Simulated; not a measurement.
Reactions of `F[SiH](F)[SiH3]`.

Computed with an electronic-structure code on PBE0-D4/def2-TZVP structures; ΔE is electronic, products minus reactants. CBS: MP2 limit from def2 TZ/QZ plus the TZ coupled-cluster correction, frozen cores. This one scheme is used for every species, atoms too. Open shells (•) are unrestricted, without spin–orbit coupling. Spin–orbit coupling would lower the free atoms: a little for Cl. For Ge outer-core shells are correlated without core-valence functions, so the limit isn't a true one: a few kJ/mol of doubt a bond, and 10 to 20 or more in all where bonds break to atoms. Scalar relativity is left out up to krypton. One conformer a species, not always the lowest.

(1) Order these by ΔE at CCSD(T)/CBS, lowest first. (An estimate is asked.)
A. `F[SiH](F)[SiH3]` + `CNC(O)S` → `F[SiH]([SiH3])S` + `CNC(O)F`
B. `F[SiH](F)[SiH3]` + `CBOCC` → `C[SiH2][SiH](F)F` + `CBOC`
C. `F[SiH](F)[SiH3]` + `C[SiH2][GeH2][CH3]` → `C[SiH2][SiH](F)[SiH3]` + `[CH3][GeH2][F]`
D. `F[SiH](F)[SiH3]` + Cl• → `F[SiH](F)[SiH2]`• + HCl
E. `F[SiH](F)[SiH3]` + `O[SiH2]O` → `O[SiH2]O[SiH](F)F` + SiH₄

Largest T1 diagnostic: 0.014, for `F[SiH](F)[SiH2]`•.

Results:

(1) E (-154.2 kJ/mol), D (-57.8 kJ/mol), B (-27.4 kJ/mol), A (+64.7 kJ/mol), C (+102.5 kJ/mol).

Wall-clock times of runs on species here: PBE0-D4/def2-TZVP vibrational analysis (11 runs), 1.5 s to 5 min each. They ran on 2 to 4 threads of various AMD EPYC, Arm Neoverse and Intel Xeon processors (where recorded). Some shared hosts; development build.
